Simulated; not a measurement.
The numbers below are computed, except where a source is named.
Species: the californium ion Cf46+. Configuration: [Kr] 4d10 4f6 (the NIST ground configuration).

Level of theory: scalar-relativistic Kohn-Sham, PBE, spin-unpolarised, spherical densities, point nucleus (a radial shooting solver on a logarithmic mesh with Libxc functionals).

Energy parts (eV):
part                       energy
total                  -860423.89
kinetic                1052321.12
electron-nucleus      -2103767.79
Hartree                 203188.98
exchange-correlation    -12166.20

Orbitals (lengths in bohr, moments of r in powers of bohr; <r^-3> diverges for s and p1/2; r(90%) holds 90 % of the orbital's charge):
orbital  occ.  eigenvalue (eV)  <1/r>      <r^2>  r(90%)  <r^-3>
1s          2        -137848.1  139.0  0.0002169  0.0231       -
2s          2        -28033.10  32.76   0.003214  0.0813       -
2p          6        -23068.21  26.21   0.002990  0.0809   62570
3s          2        -8672.191  12.04    0.02046   0.196       -
3p          6        -7310.803  10.23    0.02250   0.208   15750
3d         10        -6264.351  9.407    0.01877   0.196    1643
4s          2        -3588.517  5.491    0.08715   0.395       -
4p          6        -3119.915  4.800     0.1006   0.427    4801
4d         10        -2710.492  4.406     0.1037   0.440   482.8
4f          6        -2323.211  4.125    0.08937   0.419   118.1

The highest occupied level is 4f at -2323.2 eV. The density falls to 0.001 e/bohr^3 at r = 0.90 bohr. For comparison, the ionisation energy in NIST's Atomic Spectra Database is 2320 eV (theoretical). In exact Kohn-Sham theory the highest level is minus the ionisation energy, but local and semilocal functionals leave it too shallow, through self-interaction and a potential that decays too fast; potentials with the right tail come closer.

Beside tabulated values, note that spin-unpolarised runs miss the spin-polarisation part of the exchange energy of open shells, and scalar-relativistic runs lack spin-orbit coupling.

The calculation behind this needed 0.12 s (wall time) on one thread (processor not recorded).
